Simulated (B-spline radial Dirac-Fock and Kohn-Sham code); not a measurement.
## Muonic X-ray lines of ¹⁰³Rh

Nucleus: ¹⁰³Rh, uniformly charged sphere, rms radius 4.4945 fm (measured, Angeli and Marinova 2013).

These are calculated numbers from a radial B-spline solver; the model is the Dirac equation of a negative muon with reduced mass in the field of a spherical finite nucleus, with the Uehling potential to all orders; nuclear polarisation, deformation, hyperfine structure, self-energy, higher-order vacuum polarisation, relativistic recoil and electron screening are left out.

| transition | energy (keV) | point nucleus, no QED (keV) |
| --- | --- | --- |
| 2p3/2 → 1s1/2 | 2984 | 4420 |
| 2p1/2 → 1s1/2 | 2952 | 4379 |
| 3p3/2 → 1s1/2 | 3779 | 5215 |
| 3d5/2 → 2p3/2 | 797.6 | 798.2 |
| 3d3/2 → 2p1/2 | 825.6 | 835.4 |
| 4f7/2 → 3d5/2 | 279.2 | 277.9 |
| 4f5/2 → 3d3/2 | 282.3 | 281.0 |
| 5g9/2 → 4f7/2 | 128.8 | 128.4 |
| 6h11/2 → 5g9/2 | 69.82 | 69.68 |

The 2p fine-structure splitting is 31.87 keV, and 2s lies 197.7 keV above 2p1/2.
